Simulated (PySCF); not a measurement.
# Mayer bond orders and bond lengths

Species: C3H10N2SSi.
SMILES with atom numbers: `[H]/[N:4]=[CH:3]/[C@H:2]([CH3:1])[NH:5][SiH2:6][SH:7]` (hydrogens: H8, H9, H10 on C1; H11 on C2; H12 on C3; H13 on N4; H14 on N5; H15, H16 on Si6; H17 on S7)

Structure used (GFN2-xTB), in Å, numbered top down from 1:
```xyz
17
C3H10N2SSi angstrom
C     -0.4266   -1.9351    0.1991
C     -0.2783   -0.5074   -0.3425
C     -1.6334    0.0315   -0.7036
N     -2.0865    1.0479   -0.1273
N      0.4143    0.3241    0.6146
Si     1.4062    1.6507    0.1663
S      2.7547    0.8662   -1.3247
H     -0.9045   -2.5757   -0.5376
H     -1.0271   -1.9296    1.1063
H      0.5547   -2.3384    0.4331
H      0.3237   -0.5429   -1.2595
H     -2.1555   -0.5493   -1.4769
H     -3.0130    1.3496   -0.4191
H     -0.1697    0.4718    1.4259
H      0.8497    2.8117   -0.5150
H      2.1697    1.9693    1.3641
H      3.2146   -0.1326   -0.5879
```

Bond orders from the PBE0/pcSseg-1 density (PySCF). The structure is a single GFN2-xTB conformer in the gas phase; no vibrational or solvent corrections.

(1) Where do the orders between heavy atoms depart from those drawn in the SMILES?

(2) Give the Mayer order of every bond between heavy atoms, beside its length.

Answers

(1) The largest departure is 0.055, at C3–N4 (drawn double, 2.055).

(2) 
| bond | drawn as | length (Å) | Mayer order |
| --- | --- | --- | --- |
| C1–C2 | single | 1.534 | 1.030 |
| C2–C3 | single | 1.502 | 0.954 |
| C3–N4 | double | 1.253 | 2.055 |
| C2–N5 | single | 1.445 | 0.967 |
| N5–Si6 | single | 1.716 | 1.022 |
| Si6–S7 | single | 2.158 | 0.976 |

Bonds between the same two heavy elements. C–C: lowest C2–C3 (0.954, 1.502 Å), highest C1–C2 (1.030, 1.534 Å); in 1 of the 1 pairs the longer bond (by over 0.003 Å) has the higher order (by 0.02 or more). C–N: lowest C2–N5 (0.967, 1.445 Å), highest C3–N4 (2.055, 1.253 Å).

Q: And the bonds to hydrogen?

A: C–H: 0.91 to 0.97 (5 bonds); H–N: 0.92 to 0.93 (2 bonds); H–Si: 0.90 to 0.93 (2 bonds); H–S: 0.93 (1 bond).

Q: Sum the orders of all bonds at each heavy atom with more than one neighbour and set the sums beside the valence in the SMILES.

A: C1 3.918 (drawn 4), C2 3.864 (drawn 4), C3 3.949 (drawn 4), N4 2.988 (drawn 3), N5 2.908 (drawn 3), Si6 3.823 (drawn 4), S7 1.903 (drawn 2). Orders between atoms that aren't bonded are not in these sums.

For a closed shell the Mayer order of atoms A and B is Σ (PS)μν (PS)νμ over the basis functions μ on A and ν on B, with P the density and S the overlap matrix.

Timing: the PBE0/pcSseg-1 NMR shielding run behind this (17 atoms in its input) needed 67 s on one thread of Arm Neoverse N1, with a peak memory of 0.83 GiB. The host was shared with other jobs, which can slow a run.
